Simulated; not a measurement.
Reaction (formal exchange of groups at the Si–S bond): `CCS[SiH2]C` + `F[SiH2][SiH3]` → `C[SiH2][SiH2][SiH2]F` + `CCS`

Computed with an electronic-structure code on PBE0-D4/def2-TZVP structures; ΔE is electronic, products minus reactants. CCSD(T)/CBS adds triple-zeta CCSD(T) − MP2 to the extrapolated MP2 energy (def2 sets, frozen cores). DFT in def2-TZVPP. B3LYP here is the variant with VWN-RPA as its local correlation; programs differ in this. One conformer a species, not always the lowest.

```csv
level,ΔE (kJ/mol),difference from CCSD(T)/CBS
PBE-D4,39.2,-12.0
PBE0-D4,42.4,-8.8
B3LYP-D4,48.3,-2.9
ωB97X-V,48.4,-2.8
r2SCAN,47.6,-3.6
PBE0,42.4,-8.8
HF/def2-TZVPP,57.9,6.7
MP2/def2-TZVPP,57.4,6.2
SCS-MP2/def2-TZVPP,56.8,5.6
CCSD/def2-TZVPP,49.0,-2.2
CCSD(T)/def2-TZVPP,48.8,-2.4
HF/def2-QZVPP,58.6,7.4
MP2/def2-QZVPP,59.1,7.9
SCS-MP2/def2-QZVPP,58.4,7.2
MP2/CBS(def2),59.9,8.7
CCSD/CBS(def2),51.5,0.3
CCSD(T)/CBS,51.2,0
```

Largest T1 diagnostic among the species: 0.012.

From PBE to PBE0 (25 % exact exchange), in def2-TZVPP and without D4, ΔE moves by +3.5 kJ/mol.

CCSD(T)/CBS has its own doubt, a few kJ/mol and more with outer-core shells, so smaller differences from it don't rank the levels.

Wall times of runs on species here: PBE0-D4/def2-TZVP vibrational analysis (2 runs), 40 to 50 s each. They ran on 2 to 4 threads of Intel Xeon Platinum 8259CL (where recorded). Some shared hosts; development build.
